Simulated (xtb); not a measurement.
Al₂Cl₂F₄, quintet, geometry from GFN2-xTB of the parent state (such geometries of metal compounds can be far from the true shape) (a higher spin typed on purpose: for a closed-shell molecule this is an excited state).

Here is a job for xtb.
```
$ xtb mol.xyz --gfn 0 --chrg 0 --uhf 4 --json

# file mol.xyz
8

Al     1.45964656    -0.00886966     0.00954025
Al    -1.45964656     0.00886966    -0.00954025
Cl     0.00973733     1.60173173    -0.00065421
F      2.23181311    -0.01297337     1.45524415
F      2.25063673    -0.01426459    -1.42594686
Cl    -0.00973733    -1.60173173     0.00065421
F     -2.25063673     0.01426459     1.42594686
F     -2.23181311     0.01297337    -1.45524415
```

Question: What does this run give for the total energy, partial charges in atom order?

Answer: 
total energy: -26.4167 Eh
partial charges in atom order: Al1 0.40, Al2 0.40, Cl3 -0.02, F4 -0.19, F5 -0.19, Cl6 -0.02, F7 -0.19, F8 -0.19
